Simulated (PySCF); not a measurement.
CH$_{2}$N, charge -1, singlet, geometry from GFN2-xTB (a state made from the parent by changing its charge).

The PySCF input:
```python
from pyscf import gto, scf, dft, solvent

mol = gto.M(
    atom='''
C    -0.45489364    0.08726094    0.01112779
N     0.72552550   -0.13917548   -0.01774810
H    -1.35210360   -0.70472398    0.06816677
H    -0.99721310    1.15538666   -0.01069682
''',
    basis='def2-svp',
    charge=-1,
    verbose=3,
)

mf = dft.RKS(mol)
mf.xc = 'm062x'
mf = mf.PCM()
mf.with_solvent.method = 'IEF-PCM'
mf.with_solvent.eps = 2.3741
mf.with_solvent.vdw_scale = 1.1
mf.kernel()
```

What does this run give for the Mulliken (on the basis functions themselves) charges in atom order, nuclear repulsion energy, number of basis functions, HOMO-LUMO gap?


The Mulliken (on the basis functions themselves) charges in atom order is C1 -0.14, N2 -0.54, H3 -0.16, H4 -0.16, the nuclear repulsion energy is 27.5032 Eh and the number of basis functions is 38. The HOMO-LUMO gap is 8.13 eV.
